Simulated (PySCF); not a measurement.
H3O3Si, charge +1, singlet, at a GFN2-xTB geometry (a state made from the parent by changing its charge). Base run: CAMB3LYP/cc-pVDZ (PySCF).

Geometry (Å):
```xyz
7

O     -1.1296    -0.8436    -0.6029
Si     0.0166     0.0149     0.0093
O     -0.2094     1.5543     0.1765
O      1.2573    -0.8545     0.3688
H     -2.0072    -0.6119    -0.9218
H      0.2942     2.3014     0.5077
H      2.1336    -0.7484     0.7441
```
Charge +1, spin multiplicity 1.
All else is at PySCF's defaults.
Base energy -516.72625 Eh.

Each row names what was changed in the base input (with any setting that the change needs).

```
change                                     ΔE vs base (µEh)  grid points  electrons on the grid
-----------------------------------------  ----------------  -----------  ---------------------
base                                                    0.0        90856               40.00000
grids.level = 5                                         0.4       243112               40.00000
grids.atom_grid = (75, 302)                            -2.4       100632               40.00000
grids.atom_grid = (150, 974)                            0.4       556744               40.00000
grids.prune = dft.gen_grid.treutler_prune               0.7        80376               40.00000
grids.atom_grid = (30, 110)                             232        17224               40.00009
grids.level = 1                                       -10.9        29368               40.00001
grids.level = 2                                        -2.3        61672               40.00000
small_rho_cutoff = 0                                    0.0        90856               40.00000
grids.radi_method = delley                              0.0        96520               40.00000
grids.atom_grid = (99, 590)                             0.4       223152               40.00000
```
